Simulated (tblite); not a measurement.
Level: GFN2-xTB in tblite, geometry and Hessian alike; calculated harmonic values, unscaled, isolated species. This tight-binding method is rough: wavenumbers can miss measured ones by several per cent, in bad cases by 10 to 20. Modes of hydrogen on silicon can be 10 to 20 % off. One conformer each. Thermal functions are those of the rigid rotor and harmonic oscillator, without mixing of conformers.

**Question.** Order these by their zero-point energy, highest first (kJ/mol).
A. `C[C@H]([SiH2]N)[SiH2]C[SiH3]`
B. `C[SiH2]C1=CC[SiH2][C@@H]1F`
C. `C=CN1CCC1`
D. `C=C1C=C(C)C(C#N)=C1`
E. `CCOC1=CC(=O)[Si@H]1CC`
F. `C1(C[SiH2][C@@H](C=1)C(=O)C)OC`

**Answer.** E (454.2), F (447.3), A (430.0), B (360.6), C (339.3), D (318.5).

| SMILES | atoms | mass (u) | symmetry number | modes under 300 cm⁻¹ | ZPE (kJ/mol) | S translation (J/(mol K)) | S rotation | S vibration | S | Cp |
| --- | --- | --- | --- | --- | --- | --- | --- | --- | --- | --- |
| CCOC1=CC(=O)[Si@H]1CC | 22 | 156.06 | 1 | 10 | 454.2 | 171.8 | 128.9 | 171.5 | 472.2 | 194.0 |
| COC1=C[C@@H](C(C)=O)[SiH2]C1 | 22 | 156.06 | 1 | 8 | 447.3 | 171.8 | 126.7 | 153.6 | 452.1 | 192.9 |
| C[C@H]([SiH2]N)[SiH2]C[SiH3] | 22 | 149.05 | 1 | 11 | 430.0 | 171.3 | 127.1 | 187.7 | 486.1 | 213.6 |
| C[SiH2]C1=CC[SiH2][C@@H]1F | 19 | 146.04 | 1 | 8 | 360.6 | 171.0 | 123.9 | 140.9 | 435.8 | 180.3 |
| C=CN1CCC1 | 15 | 83.07 | 1 | 4 | 339.3 | 164.0 | 109.7 | 53.0 | 326.7 | 103.3 |
| C=C1C=C(C)C(C#N)=C1 | 16 | 117.06 | 1 | 6 | 318.5 | 168.3 | 120.8 | 90.7 | 379.7 | 141.8 |

Entropies and Cp are for 298.15 K and 1 bar.

Timing: 5 of the runs behind this (GFN2-xTB harmonic vibrations; inputs of 15 to 22 atoms) took 0.32 to 1.9 s of wall time each (median 1.4 s), on one thread of Arm Neoverse N1 or Arm Neoverse V1. The hosts were shared with other jobs.
